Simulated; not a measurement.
Cost and result for the atomization energy of C$_{8}$H$_{11}$N (`CN(C)c1ccccc1`) (20 atoms, 20 bonds).

Z-matrix (Å, degrees):
```
C
N 1 1.438
H 1 1.100 2 112.9
H 1 1.094 2 111.1 3 121.4
H 1 1.089 2 109.1 3 -120.4
C 2 1.378 1 119.1 3 -60.6
C 2 1.438 1 118.1 3 97.7
C 6 1.404 2 121.3 1 -11.1
C 6 1.404 2 121.3 1 169.2
H 7 1.100 2 112.9 1 -97.8
H 7 1.089 2 109.1 1 22.6
H 7 1.094 2 111.1 1 140.8
C 8 1.384 6 120.8 2 -178.4
H 8 1.081 6 120.3 2 1.6
C 9 1.384 6 120.8 2 178.4
H 9 1.081 6 120.3 2 -1.6
C 13 1.386 8 121.2 6 -0.5
H 13 1.085 8 118.8 6 179.8
H 15 1.085 9 118.8 6 -179.8
H 17 1.083 13 120.8 8 -179.8
```

Total charge 0; spin multiplicity 1. The geometry is a stationary point of PBE0-D4/def2-TZVP. It is one conformer, not always the lowest. Program: an electronic-structure code. All runs use 2 threads of an AMD EPYC 7R13 on a shared host and a share of an NVIDIA H100 80 GB. Times are those of one run each, without the atoms' runs, and a repeat can differ threefold. Electronic energies, without spin–orbit coupling; frozen cores. CCSD(T)/CBS adds CCSD(T) − MP2 in def2-TZVPP to the MP2 limit, and its time is that of the two runs behind it. T1 = 0.011; the RHF reference is unstable towards UHF.

CCSD(T)/CBS is a level of theory with its own doubt, some kJ/mol a heavy atom from the limit and from the frozen cores, so smaller differences don't rank the functionals.

```csv
level,functions,wall time
CCSD(T)/def2-SVP,181,2.7 s
PBE0-D4/def2-TZVPP,433,2.9 s
revPBE-D4/def2-TZVPP,433,3.3 s
PBE-QIDH/def2-TZVPP,433,3.5 s
BLYP-D4/def2-TZVPP,433,3.7 s
PBE-D4/def2-TZVPP (with forces),433,3.7 s
B97M-V/def2-TZVPP,433,4 s
CAM-B3LYP-D4/def2-TZVPP,433,5.5 s
r2SCAN-D4/def2-TZVPP (with forces),433,5.5 s
BHLYP-D4/def2-TZVPP,433,6.5 s
MP2/def2-QZVPP,843,14 s
CCSD(T)/def2-TZVPP,433,20 s
CCSD(T)/CBS(def2),–,34 s
```

What atomization energy does each give, and how far from CCSD(T)/CBS? (Best estimate.)

Computed: 
```json
{"level": "CCSD(T)/def2-SVP", "atomization (kcal/mol)": "2033.8", "difference from CCSD(T)/CBS": "-77.1", "per bond": "-3.9"}
{"level": "PBE0-D4/def2-TZVPP", "atomization (kcal/mol)": "2149.3", "difference from CCSD(T)/CBS": "38.4", "per bond": "1.9"}
{"level": "revPBE-D4/def2-TZVPP", "atomization (kcal/mol)": "2137.1", "difference from CCSD(T)/CBS": "26.2", "per bond": "1.3"}
{"level": "PBE-QIDH/def2-TZVPP", "atomization (kcal/mol)": "2123.3", "difference from CCSD(T)/CBS": "12.4", "per bond": "0.6"}
{"level": "BLYP-D4/def2-TZVPP", "atomization (kcal/mol)": "2124.7", "difference from CCSD(T)/CBS": "13.8", "per bond": "0.7"}
{"level": "PBE-D4/def2-TZVPP (with forces)", "atomization (kcal/mol)": "2189.0", "difference from CCSD(T)/CBS": "78.1", "per bond": "3.9"}
{"level": "B97M-V/def2-TZVPP", "atomization (kcal/mol)": "2124.8", "difference from CCSD(T)/CBS": "13.9", "per bond": "0.7"}
{"level": "CAM-B3LYP-D4/def2-TZVPP", "atomization (kcal/mol)": "2130.2", "difference from CCSD(T)/CBS": "19.3", "per bond": "1.0"}
{"level": "r2SCAN-D4/def2-TZVPP (with forces)", "atomization (kcal/mol)": "2129.0", "difference from CCSD(T)/CBS": "18.1", "per bond": "0.9"}
{"level": "BHLYP-D4/def2-TZVPP", "atomization (kcal/mol)": "2061.0", "difference from CCSD(T)/CBS": "-49.9", "per bond": "-2.5"}
{"level": "MP2/def2-QZVPP", "atomization (kcal/mol)": "2138.1", "difference from CCSD(T)/CBS": "27.2", "per bond": "1.4"}
{"level": "CCSD(T)/def2-TZVPP", "atomization (kcal/mol)": "2061.2", "difference from CCSD(T)/CBS": "-49.7", "per bond": "-2.5"}
{"level": "CCSD(T)/CBS(def2)", "atomization (kcal/mol)": "2110.9", "difference from CCSD(T)/CBS": "0.0", "per bond": "0.0"}
```

In def2-TZVPP, CCSD(T) changes the Hartree–Fock value by +509.0 kcal/mol (the triples alone add +36.8 kcal/mol) and MP2 changes it by +556.7 kcal/mol; breaking electron pairs costs correlation energy, which Hartree–Fock lacks. From PBE to PBE0 (25 % exact exchange), in def2-TZVPP and without D4, the atomization energy moves by −37.7 kcal/mol: exact exchange takes away binding that semilocal exchange gives to molecules. At CCSD(T), def2-SVP lies −77.1 kcal/mol from the extrapolated value and def2-TZVPP −49.7 kcal/mol: correlation converges slowly with the basis, and small sets miss more of it in the bonded molecule than in its fragments.
